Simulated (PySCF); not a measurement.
C$_{2}$H$_{6}$Al$_{2}$Cl$_{4}$, singlet, at a GFN2-xTB geometry (such geometries of metal compounds can be far from the true shape); MP2/pcseg-0 (PySCF).

PySCF was given this input:
```python
from pyscf import gto, scf, mp

mol = gto.M(
    atom='''
Al    1.28354974   -0.00405151   -0.04293520
Al   -1.28327650    0.00430630   -0.05042458
C     0.00687997    1.75758629   -0.39657645
H     0.87197614    2.30426671    0.01970951
H    -0.85705231    2.30989658    0.01466463
H     0.01070645    1.96950739   -1.47152813
Cl    1.90567531   -0.01135752    1.88696771
Cl    2.56716234   -0.00392659   -1.61095405
C    -0.00453054   -1.75539543   -0.40619720
H    -0.87203976   -2.30432603    0.00202799
H     0.85698869   -2.30995590    0.00707288
H    -0.00206167   -1.96144605   -1.48229355
Cl   -1.91668763    0.00108843    1.87581498
Cl   -2.55768920    0.01276038   -1.62590713
''',
    basis='pcseg-0',
    verbose=4,
)

mf = scf.RHF(mol)
mf.kernel()

pt = mp.MP2(mf, frozen=32)
pt.kernel()
print('E(MP2) = %.10f' % pt.e_tot)
mf.analyze()
```

It wrote (shortened):

```
PySCF version 2.14.0

[INPUT] verbose = 4
[INPUT] num. atoms = 14
[INPUT] num. electrons = 112
[INPUT] charge = 0
[INPUT] spin (= nelec alpha-beta = 2S) = 0
[INPUT] symmetry False subgroup None
[INPUT] Mole.unit = angstrom
[INPUT] Symbol           X                Y                Z      unit          X                Y                Z       unit  Magmom
[...]
nuclear repulsion = 915.74123631434
number of shells = 22
number of NR pGTOs = 210
number of NR cGTOs = 108
basis = pcseg-0
ecp = {}

******** <class 'pyscf.scf.hf.RHF'> ********
method = RHF
initial guess = minao
damping factor = 0
level_shift factor = 0
DIIS = <class 'pyscf.scf.diis.CDIIS'>
diis_start_cycle = 1
diis_space = 8
diis_damp = 0
SCF conv_tol = 1e-09
SCF conv_tol_grad = None
SCF max_cycles = 50
direct_scf = True
direct_scf_tol = 1e-13
Set gradient conv threshold to 3.16228e-05
Initial guess from minao.
init E= -2399.08316539387
[...]
cycle= 1 E= -2398.11662942381  delta_E= 0.967  |g|= 0.51  |ddm|= 3.85
[...]
cycle= 2 E= -2398.20872717579  delta_E= -0.0921  |g|= 0.194  |ddm|= 1.67
[...]
cycle= 3 E= -2398.218981439  delta_E= -0.0103  |g|= 0.0358  |ddm|= 0.345
[...]
cycle= 4 E= -2398.21955356323  delta_E= -0.000572  |g|= 0.0071  |ddm|= 0.0895
[...]
cycle= 5 E= -2398.21957075669  delta_E= -1.72e-05  |g|= 0.00146  |ddm|= 0.0162
[...]
cycle= 6 E= -2398.21957162137  delta_E= -8.65e-07  |g|= 0.000268  |ddm|= 0.00293
[...]
cycle= 7 E= -2398.21957166249  delta_E= -4.11e-08  |g|= 5.26e-05  |ddm|= 0.000822
[...]
cycle= 8 E= -2398.21957166468  delta_E= -2.19e-09  |g|= 1.08e-05  |ddm|= 0.00022
[...]
cycle= 9 E= -2398.21957166479  delta_E= -1.07e-10  |g|= 1.81e-06  |ddm|= 4.5e-05
[...]
Extra cycle  E= -2398.21957166479  delta_E= -5e-12  |g|= 7.1e-07  |ddm|= 5.06e-06
converged SCF energy = -2398.21957166479

******** <class 'pyscf.mp.mp2.RMP2'> ********
nocc = 24, nmo = 76
frozen orbitals 32
E(RMP2) = -2398.64746996498  E_corr = -0.427898300188539
E(SCS-RMP2) = -2398.64934160798  E_corr = -0.42976994318531
E_corr(same-spin) = -0.0965861735087732
E_corr(oppo-spin) = -0.331312126679765
E(MP2) = -2398.6474699650
**** SCF Summaries ****
Total Energy =                       -2398.219571664791147
Nuclear Repulsion Energy =             915.741236314339972
One-electron Energy =                -5140.699746563333065
Two-electron Energy =                 1826.738938584202060
Two-electron Coulomb Energy =         1985.631654030409663
DFT Exchange-Correlation Energy =     -158.892715446207603
HOMO-LUMO gap [eV] =                    15.803043838211829
**** MO energy ****
[...]
 ** Mulliken pop on meta-lowdin orthogonal AOs  **
 ** Mulliken pop  **
 ** Mulliken atomic charges  **
charge of    0Al =      0.82707
charge of    1Al =      0.82707
charge of    2C =     -0.69082
charge of    3H =      0.17074
charge of    4H =      0.17074
charge of    5H =      0.15793
charge of    6Cl =     -0.31636
charge of    7Cl =     -0.31929
charge of    8C =     -0.69082
charge of    9H =      0.17074
charge of   10H =      0.17074
charge of   11H =      0.15793
charge of   12Cl =     -0.31636
charge of   13Cl =     -0.31929
Dipole moment(X, Y, Z, Debye):  0.00312,  0.00291, -1.06540
```
